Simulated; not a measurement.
Br4+, configuration [Ar] 3d10 4s2 4f1 (not the ground configuration).

All-electron calculation, scalar-relativistic Kohn-Sham, PBEsol, spin-polarised, spherical densities, finite nucleus; open shells are filled with parallel spins first; Fermi nuclear charge, rms radius 4.1629 fm. Program: a radial shooting solver on a logarithmic mesh with Libxc functionals.

Energy parts (eV):
| part | energy |
|---|---|
| total | -70725.199 |
| kinetic | 72254.258 |
| electron-nucleus | -168727.140 |
| Hartree | 28155.842 |
| exchange-correlation | -2408.160 |

Orbitals (lengths in bohr, moments of r in powers of bohr; <r^-3> diverges for s and p1/2):
| orbital | occ. | eigenvalue (eV) | <r> | <r^-3> |
|---|---|---|---|---|
| 1s up | 1 | -13371.64 | 0.04277 | - |
| 1s down | 1 | -13371.64 | 0.04277 | - |
| 2s up | 1 | -1794.207 | 0.1896 | - |
| 2s down | 1 | -1794.212 | 0.1896 | - |
| 2p up | 3 | -1590.454 | 0.1655 | 1356 |
| 2p down | 3 | -1590.458 | 0.1655 | 1356 |
| 3s up | 1 | -298.9693 | 0.5509 | - |
| 3s down | 1 | -298.9676 | 0.5509 | - |
| 3p up | 3 | -234.5479 | 0.5627 | 197.8 |
| 3p down | 3 | -234.5440 | 0.5627 | 197.8 |
| 3d up | 5 | -127.7650 | 0.5831 | 23.61 |
| 3d down | 5 | -127.7527 | 0.5828 | 23.63 |
| 4s up | 1 | -72.2934 | 1.482 | - |
| 4s down | 1 | -71.8221 | 1.474 | - |
| 4p up | 0 | -56.8690 | 1.657 | 25.35 |
| 4p down | 0 | -56.2495 | 1.644 | 25.92 |
| 4f up | 1 | -19.7924 | 3.211 | 0.08157 |
| 5s up | 0 | -30.5633 | 3.126 | - |
| 5s down | 0 | -29.1214 | 3.078 | - |

The highest occupied level is 4f up at -19.792 eV. The configuration is held as typed, so some empty levels lie below it. The density falls to 0.001 e/bohr^3 at r = 4.11 bohr. The electron density at the nucleus is 4.493e+04 e/bohr^3 (large components only). Summed over all electrons, <r^2> = 23.96 bohr^2, which gives a Langevin (diamagnetic) susceptibility term of -19 x 10^-6 cm^3/mol. The spin density at the nucleus is -0.7589 e/bohr^3 (1s -0.0033, 2s 0.0022, 3s -0.0290, 4s -0.7288). Spin moment in Bohr magnetons: 1.

The calculation behind this needed 0.23 s of wall time on one thread (processor not recorded).
